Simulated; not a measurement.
One change: `[F][Ga]([F])[F]` becomes `C[O][Ga]([F])[F]`.

PBE0-D4/def2-TZVP geometries, multiplicity 1. Each molecule was computed in one conformer, which needn't be the lowest.

Scalar relativity is left out up to krypton.

```json
{"property": "size of the dipole moment (PBE/def2-TZVPP) / D", "`[F][Ga]([F])[F]`": "0.00"}
{"property": "LUMO energy (ωB97M-V/def2-TZVPP) / eV", "`[F][Ga]([F])[F]`": "-0.36"}
{"property": "HOMO energy (PBE/def2-TZVPP) / eV", "`[F][Ga]([F])[F]`": "-9.66"}
{"property": "size of the dipole moment (B3LYP/def2-TZVPP) / D", "`[F][Ga]([F])[F]`": "0.00"}
{"property": "ideal-gas entropy at 298 K and 1 bar (rigid rotor, harmonic PBE0-D4/def2-TZVP) / J/(mol·K)", "`[F][Ga]([F])[F]`": "293"}
{"property": "HOMO–LUMO gap (B3LYP/def2-TZVPP) / eV", "`[F][Ga]([F])[F]`": "8.68"}
```

What does the change do to each property? (An estimate is asked.)

The calculation gave: 
```tsv
property	`C[O][Ga]([F])[F]`	shift
size of the dipole moment (PBE/def2-TZVPP) / D	2.21	2.21
LUMO energy (ωB97M-V/def2-TZVPP) / eV	0.25	0.61
HOMO energy (PBE/def2-TZVPP) / eV	-7.17	2.49
size of the dipole moment (B3LYP/def2-TZVPP) / D	2.29	2.29
ideal-gas entropy at 298 K and 1 bar (rigid rotor, harmonic PBE0-D4/def2-TZVP) / J/(mol·K)	360	67
HOMO–LUMO gap (B3LYP/def2-TZVPP) / eV	6.44	-2.24
```

With PBE0 the HOMO rises by 3.03 eV and the LUMO rises by 0.66 eV, so the gap narrows by about 2.37 eV. PBE moves the HOMO by 2.49 eV and ωB97M-V by 3.16 eV. The zero-point energy changes by 104.3 kJ/mol with +12 modes. Modes under 60 cm⁻¹, often nearly free rotors, make the harmonic entropy too high.

B3LYP here is the variant with VWN-RPA as its local correlation; programs differ in this.

Positive LUMOs are unbound, so they and the gaps depend on the basis.

Wall-clock times of runs on species here (4 to 8 atoms): PBE0-D4/def2-TZVPP single point (2 runs), 0.7 to 7 s each; B97M-V/def2-TZVPP single point (2 runs), 2.2 to 15 s each; wB97M-V/def2-TZVPP single point (2 runs), 2.8 to 22 s each; PBE0-D4/def2-TZVP relaxation (2 runs), 4.5 s to 2 min each; PBE0-D4/def2-TZVP vibrational analysis (2 runs), 17 s to 5.2 min each. They ran on 4 threads of Arm Neoverse V2 (where recorded). Some hosts were shared, and the program was a development build.
